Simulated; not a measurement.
Born–Oppenheimer molecular dynamics of CH8AlFOSi2 (14 atoms, charge 0, multiplicity 1). It goes on from the last frame of an earlier run, with new velocities.

The calculation used an electronic-structure code, RHF/STO-3G.

```yaml
ensemble: NVT, Langevin thermostat
time_step: 1 fs
steps_asked: 400
set_temperature: 50 K
friction: 0.01 /fs
seed: 559398
```

First frame:

```xyz
14
Properties=species:S:1:pos:R:3
O -0.018 1.120 0.978
Si -1.448 0.662 0.132
C -0.967 -0.835 -0.843
Si 0.949 -1.081 -0.801
F 1.463 -0.649 -2.271
Al 1.640 0.323 0.924
H -0.176 1.717 1.764
H -2.468 0.463 1.137
H -1.752 1.816 -0.701
H -1.310 -0.654 -1.891
H -1.449 -1.730 -0.477
H 1.153 -2.503 -0.823
H 1.694 -0.206 2.328
H 2.557 1.399 0.532
```

Task: What does the run give?

Result: The run went to its last step.

```json
{
  "steps done": "400",
  "time covered": "400 fs",
  "mean temperature over the second half": "42 K",
  "spread of the potential energy over the second half": "1.0 meV per atom",
  "mean potential energy of the second half above the start": "-7.4 meV per atom"
}
```

The mean temperature of the second half is 16 % below the set value. A run of 0.4 ps of so small a system gives no equilibrium averages. Limits of this set-up: minimal basis.

Task: What happens to the structure?

Result: The same pairs are bonded in the first frame and the last. Pairs count as bonded within 1.25 times the sum of covalent radii (0.12 Å more for H–H). Another seed would give other details.

Task: How do temperature and energy run in time?

Result: 
| time (fs) | T (K) | potential energy less start (eV) |
| --- | --- | --- |
| 0 | 46 | 0.000 |
| 34 | 62 | -0.057 |
| 68 | 52 | -0.059 |
| 102 | 42 | -0.075 |
| 136 | 49 | -0.102 |
| 170 | 50 | -0.091 |
| 204 | 50 | -0.100 |
| 238 | 60 | -0.125 |
| 272 | 42 | -0.116 |
| 306 | 34 | -0.108 |
| 340 | 37 | -0.092 |
| 374 | 48 | -0.102 |

Time of the run: 6.7 min on 1 thread of Intel(R) Xeon(R) 6975P-C (Granite Rapids) (shared host), peak memory 0.13 GiB.
